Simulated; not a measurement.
Reactions of BClGaH3O, SMILES `O[B](Cl)[GaH2]`.

Program: an electronic-structure code. Geometries: PBE0-D4/def2-TZVP. ΔE: electronic, gas phase. CBS: MP2 limit from def2 TZ/QZ plus the TZ coupled-cluster correction, frozen cores. This one scheme is used for every species. Double bonds are as drawn, so ΔE can hold a change between cis and trans. Functionals use def2-TZVPP. For Ga outer-core shells are correlated without core-valence functions, which leaves a few kJ/mol of doubt a bond. Scalar relativity is left out up to krypton. Each species was taken in one conformer, which may not be the lowest.

| reaction | CCSD(T)/CBS(def2) (kcal/mol) |
| --- | --- |
| `O[B](Cl)[GaH2]` + `FCCF` → `O[BH][GaH2]` + `FCC(F)Cl` | 38.6 |
| `O[B](Cl)[GaH2]` + `FC[SiH3]` → `OB(Cl)C[SiH3]` + `[F][GaH2]` | -59.3 |
| `O[B](Cl)[GaH2]` + HCl → `[Cl][GaH2]` + `OBCl` | -34.4 |
| `O[B](Cl)[GaH2]` + `F[SiH2]O[SiH3]` → `OB(Cl)O[SiH3]` + `F[SiH2][GaH2]` | ? |
| `O[B](Cl)[GaH2]` + `CO[SiH3]` → `COB(O)Cl` + `[SiH3][GaH2]` | ? |
| `O[B](Cl)[GaH2]` + `N[SiH2]C=O` → `N[SiH2]B(O)Cl` + `O=[CH][GaH2]` | 5.4 |
| `O[B](Cl)[GaH2]` + `OB[SiH3]` → `O[BH][GaH2]` + `OB([SiH3])Cl` | 1.3 |
| `O[B](Cl)[GaH2]` + `C=C[SiH2][SiH2]F` → `C=C[SiH2]B(O)Cl` + `F[SiH2][GaH2]` | 0.0 |
| `O[B](Cl)[GaH2]` + `C/C(O)=C/CCl` → `C/C(O)=[CH]/[GaH2]` + `OB(Cl)CCl` | ? |

Fill in the missing values. (Estimate.)

Computed: `O[B](Cl)[GaH2]` + `F[SiH2]O[SiH3]` → `OB(Cl)O[SiH3]` + `F[SiH2][GaH2]`: -2.2 kcal/mol; `O[B](Cl)[GaH2]` + `CO[SiH3]` → `COB(O)Cl` + `[SiH3][GaH2]`: -16.0 kcal/mol; `O[B](Cl)[GaH2]` + `C/C(O)=C/CCl` → `C/C(O)=[CH]/[GaH2]` + `OB(Cl)CCl`: -18.2 kcal/mol.

Largest T1 diagnostic: 0.017, for `O=[CH][GaH2]`.

Wall times of runs on species here (2 to 13 atoms): PBE0-D4/def2-TZVPP single point (26 runs), 0.2 to 15 s each on 2 to 4 threads, plus one NVIDIA H100 GPU for one of the runs; PBE0-D4/def2-TZVP vibrational analysis (21 runs), 1.5 s to 3.5 min each on 2 to 4 threads. They ran on various AMD EPYC, Arm Neoverse and Intel Xeon processors (where recorded). Some hosts and some GPUs were shared, and the program was a development build.
